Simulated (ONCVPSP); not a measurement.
**Pseudopotential generation for Zr (Z = 40): ONCV, PBE, scalar-relativistic.**

ONCVPSP 4.0.1 input, shortened (lines: element, Z, core and valence counts, functional; n l f; lmax; l rc ep ncon nbas qcut; lloc lpopt rc5 dvloc0; l nproj debl; icmod fcfact rcfact), PBE, scalar-relativistic:

```
  Zr 40.00    7    3        4      upf
    1    0    2.00
    2    0    2.00
    2    1    6.00
    3    0    2.00
    3    1    6.00
    3    2   10.00
    4    0    2.00
    4    1    6.00
    4    2    2.00
    5    0    2.00
    2
    0    2.95    0.00    5    8    2.50
    1    2.20    0.00    5    8    5.80
    2    2.45    0.00    3    8    7.40
    4    5    2.15    2.00
    0    3    3.40
    1    2    2.70
    2    2    1.60
    0    0.00    0.00
```

All-electron outer shells of the reference configuration (PBE, scalar-relativistic, ld1.x):

```
shell  level (eV)  outermost node (bohr)  outermost maximum (bohr)
   4s      -54.50                   0.55                      1.08
   4p      -32.46                   0.56                      1.17
   5s       -4.44                   1.47                      3.15
   4d       -3.60                   0.58                      1.59
```

Q: Does the generator finish with these settings?

A: Yes, a potential is produced and its reference levels are reproduced.

Q: Estimate the cutoffs (Ha) at which the residual kinetic energy of the hardest occupied pseudo-wave falls to 1 and 0.1 mHa per electron.

A: 14 Ha and 17 Ha.

Q: Does the potential have ghost states?

A: No bound ghost flagged; GHOST(+) flagged for s at 170.3 eV.

Q: Which valence shell sets the plane-wave cutoff?

A: 4d: 14 Ha for 1 mHa per electron, against 10 Ha for 4p.

Its largest configuration-test error is +119 meV (4p6 4d1 5s0). 1 of 4 tests not solved or not reliable.

Run time: the ONCVPSP run behind this took 5.3 s on one thread (processor not recorded).
